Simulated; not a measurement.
Reactions of CH8AlClSi2, SMILES `C[SiH2][SiH]([AlH2])Cl`.

Gas-phase electronic energies from the program, PBE0-D4/def2-TZVP geometries. CCSD(T)/CBS adds triple-zeta CCSD(T) − MP2 to the extrapolated MP2 energy (def2 sets, frozen cores). This one scheme is used for every species. DFT in def2-TZVPP. B3LYP here is the variant with VWN-RPA as its local correlation; programs differ in this. def2 core potentials past Kr. For Br, Ge, Sn outer-core shells are correlated without core-valence functions, which leaves a few kJ/mol of doubt a bond. Scalar relativity is left out up to krypton. One conformer a species, not always the lowest.

```
                                                                               reaction  MP2/CBS(def2) (eV)  B3LYP-D4 (eV)
         `C[SiH2][SiH]([AlH2])Cl` + `N[SiH2]S` → `N[SiH2][S][AlH2]` + `C[SiH2][SiH2]Cl`               -1.42          -1.28
                  `C[SiH2][SiH]([AlH2])Cl` + `NCF` → `FC[NH][AlH2]` + `C[SiH2][SiH2]Cl`               -0.99          -0.91
    `C[SiH2][SiH]([AlH2])Cl` + `C[NH][GeH3]` → `C[SiH2][NH][GeH3]` + `C[SiH]([AlH2])Cl`               -1.55          -1.37
     `C[SiH2][SiH]([AlH2])Cl` + `[NH2][SnH3]` → `C[NH][SnH3]` + `[AlH2][SiH]([SiH3])Cl`                0.90           0.83
                   `C[SiH2][SiH]([AlH2])Cl` + `BNC` → `BN(C)[SiH2]C` + `[AlH2][SiH2]Cl`               -0.42          -0.30
`C[SiH2][SiH]([AlH2])Cl` + `[CH3][AlH][OH]` → `[CH3][AlH][O][SiH2]C` + `[AlH2][SiH2]Cl`               -1.15          -1.11
   `C[SiH2][SiH]([AlH2])Cl` + `O[SiH](O)Br` → `O[SiH](Br)[O][AlH2]` + `C[SiH2][SiH2]Cl`               -1.76          -1.69
     `C[SiH2][SiH]([AlH2])Cl` + `C=CC(C)=N` → `C=[C]([AlH2])C(C)=N` + `C[SiH2][SiH2]Cl`               -0.09           0.00
  `C[SiH2][SiH]([AlH2])Cl` + `FC([SiH3])Cl` → `[AlH2][SiH]([SiH3])Cl` + `C[SiH2]C(F)Cl`               -0.09          -0.10
    `C[SiH2][SiH]([AlH2])Cl` + `C[BH][GeH3]` → `[AlH2][BH][GeH3]` + `C[SiH2][SiH](C)Cl`                0.26           0.29
```

(1) Give the CCSD(T)/CBS values in the same order. (Best estimate.)

Largest T1 diagnostic: 0.013, for `[AlH2][BH][GeH3]`.

## Answers

(1) The calculation gave: -1.31, -0.91, -1.44, 0.86, -0.35, -1.11, -1.68, 0.00, -0.09, 0.26 eV.

Wall times of runs on species here (7 to 15 atoms): PBE0-D4/def2-TZVPP single point (26 runs), 0.85 to 9.5 s each on 2 to 4 threads, plus one NVIDIA H100 GPU for one of the runs; B3LYP-D4/def2-TZVPP single point (26 runs), 1.1 to 15 s each on 2 to 4 threads, plus one NVIDIA H100 GPU for one of the runs; CCSD(T)/def2-TZVPP single point (26 runs), 4.2 s to 22 min each on 2 to 4 threads, plus one NVIDIA H100 GPU for 2 of the runs; PBE0-D4/def2-TZVP vibrational analysis (19 runs), 28 s to 7.8 min each on 2 to 4 threads. They ran on various AMD EPYC, Arm Neoverse and Intel Xeon processors (where recorded). Some hosts and some GPUs were shared, and the program was a development build.
